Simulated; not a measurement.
Valence configurations of Bh2+ (all share [Rn]). All-electron calculation, Dirac Kohn-Sham, LDA (Slater exchange, Perdew-Wang correlation), spin-unpolarised, spherical densities, finite nucleus; open shells fill j = l - 1/2 first; Fermi nuclear charge, rms radius 5.97 fm (estimated from 0.836 A^(1/3) + 0.57 fm). Program: a radial shooting solver on a logarithmic mesh with Libxc functionals. Energies are relative to 5f14 6d4 7s1; eigenvalues in eV.

[
 {"valence": "5f14 6d4 7s1", "E (eV)": "0.000", "e(5f5/2)": "-55.785", "e(5f7/2)": "-51.688", "e(6d3/2)": "-22.557", "e(6d5/2)": "-", "e(7p1/2)": "-"},
 {"valence": "5f12 6d4 7s1 7p2", "E (eV)": "85.774", "e(5f5/2)": "-74.395", "e(5f7/2)": "-70.030", "e(6d3/2)": "-30.146", "e(6d5/2)": "-", "e(7p1/2)": "-19.443"},
 {"valence": "5f13 6d3 7s1 7p2", "E (eV)": "48.078", "e(5f5/2)": "-68.441", "e(5f7/2)": "-64.202", "e(6d3/2)": "-28.682", "e(6d5/2)": "-", "e(7p1/2)": "-19.082"},
 {"valence": "5f14 6d3 7s1 7p1", "E (eV)": "6.794", "e(5f5/2)": "-59.130", "e(5f7/2)": "-55.026", "e(6d3/2)": "-24.867", "e(6d5/2)": "-", "e(7p1/2)": "-17.528"},
 {"valence": "5f13 6d4 7p2", "E (eV)": "46.118", "e(5f5/2)": "-66.006", "e(5f7/2)": "-61.774", "e(6d3/2)": "-27.131", "e(6d5/2)": "-", "e(7p1/2)": "-18.426"},
 {"valence": "5f13 6d4 7s1 7p1", "E (eV)": "39.086", "e(5f5/2)": "-64.979", "e(5f7/2)": "-60.749", "e(6d3/2)": "-26.308", "e(6d5/2)": "-", "e(7p1/2)": "-17.915"},
 {"valence": "5f14 6d4 7p1", "E (eV)": "6.525", "e(5f5/2)": "-56.855", "e(5f7/2)": "-52.757", "e(6d3/2)": "-23.412", "e(6d5/2)": "-", "e(7p1/2)": "-16.866"},
 {"valence": "5f13 6d5 7p1", "E (eV)": "40.199", "e(5f5/2)": "-63.058", "e(5f7/2)": "-58.832", "e(6d3/2)": "-25.027", "e(6d5/2)": "-22.814", "e(7p1/2)": "-17.334"},
 {"valence": "5f14 6d3 7s2", "E (eV)": "0.057", "e(5f5/2)": "-58.065", "e(5f7/2)": "-53.963", "e(6d3/2)": "-24.023", "e(6d5/2)": "-", "e(7p1/2)": "-"},
 {"valence": "5f13 6d4 7s2", "E (eV)": "32.139", "e(5f5/2)": "-63.928", "e(5f7/2)": "-59.700", "e(6d3/2)": "-25.462", "e(6d5/2)": "-", "e(7p1/2)": "-"}
]

NIST lists [Rn] 5f14 6d4 7s1 as the ground configuration; this level of theory agrees among the configurations tried. The energies are those of spherical spin-averaged densities, not of single terms.

Timing: 10 timed runs behind this took 0.21 to 0.23 s of wall time each (median 0.23 s), on one thread (processor not recorded).
